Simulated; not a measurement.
Consider the ligand exchange at the Si–C bond: `FC[SiH](F)Cl` + `BCS` → `BCS[SiH](F)Cl` + `CF`.

Program: an electronic-structure code. Geometries: PBE0-D4/def2-TZVP. ΔE: electronic, gas phase. CBS: MP2 limit from def2 TZ/QZ plus the TZ coupled-cluster correction, frozen cores. This one scheme is used for every species. Functionals use def2-TZVPP. One conformer a species, not always the lowest. Close contacts that the SMILES don't draw, and that count in the energies: S···B 2.11 Å in `BCS[SiH](F)Cl`.

`FC[SiH](F)Cl`:

```xyz
8

F    -1.225    0.904   -1.282
C    -0.858   -0.168   -0.480
Si    0.743    0.221    0.416
F     1.928    0.335   -0.636
Cl    1.127   -1.346    1.664
H    -0.747   -1.058   -1.110
H    -1.663   -0.363    0.237
H     0.696    1.474    1.192
```

`BCS`:

```xyz
8

B    -0.838    0.384   -0.489
C     0.632    0.008   -0.182
S     1.048   -0.685    1.438
H    -1.745    0.064    0.225
H    -1.073    0.978   -1.502
H     1.283    0.869   -0.368
H     0.902   -0.711   -0.973
H    -0.209   -0.906    1.851
```

`BCS[SiH](F)Cl`:

Z-matrix (Å, degrees):
```
B
S 1 2.110
C 1 1.549 2 58.7
H 1 1.203 2 107.5 3 112.6
H 1 1.193 2 108.8 3 -115.6
Si 2 2.140 1 90.3 3 -108.0
H 3 1.085 1 122.6 2 105.7
H 3 1.087 1 120.1 2 -100.1
F 6 1.589 2 104.6 1 -172.8
Cl 6 2.031 2 112.0 1 70.2
H 6 1.468 2 113.7 1 -56.0
```

`CF`:

```xyz
5

C     0.048    0.023    0.029
F    -1.043   -0.488   -0.635
H    -0.201    1.013    0.417
H     0.887    0.097   -0.666
H     0.308   -0.644    0.855
```

CCSD(T)/CBS gives -1.14 eV.

Question: Another level gave -1.10 eV. Which?
A. HF/def2-TZVPP
B. ωB97M-V/def2-TZVPP
C. PBE/def2-TZVPP
D. MP2/def2-TZVPP

Answer: B. ωB97M-V -1.10, HF/def2-TZVPP -0.63, PBE -1.18, MP2/def2-TZVPP -1.27 eV.

Largest T1 diagnostic among the species: 0.012.

In def2-TZVPP, CCSD(T) changes the Hartree–Fock value by −0.49 eV (the triples alone add −0.11 eV) and MP2 changes it by −0.64 eV. From PBE to PBE0 (25 % exact exchange), in def2-TZVPP and without D4, ΔE moves by +0.04 eV. The D4 term adds −0.14 eV with B3LYP and −0.08 eV with PBE0; it sums over pairs of atoms, weighted by their polarisabilities, and B3LYP, whose exchange is more repulsive, gets the larger term.

B3LYP here is the variant with VWN-RPA as its local correlation; programs differ in this.

CCSD(T)/CBS has its own doubt, a few kJ/mol and more with outer-core shells, so smaller differences from it don't rank the levels.

Wall-clock times of runs on species here (5 to 11 atoms): PBE0-D4/def2-TZVPP single point (4 runs), 0.55 to 6 s each; B97M-V/def2-TZVPP single point (3 runs), 2.6 to 16 s each; wB97M-V/def2-TZVPP single point (4 runs), 2.5 to 18 s each; PBE0-D4/def2-TZVP relaxation (4 runs), 4.2 to 80 s each; CCSD(T)/def2-TZVPP single point (4 runs), 1.5 s to 6.4 min each; PBE0-D4/def2-TZVP vibrational analysis (3 runs), 7.5 s to 4.2 min each. They ran on 2 to 4 threads of Arm Neoverse V1 (where recorded). Some hosts were shared, so the times are rough. The program was a development build.
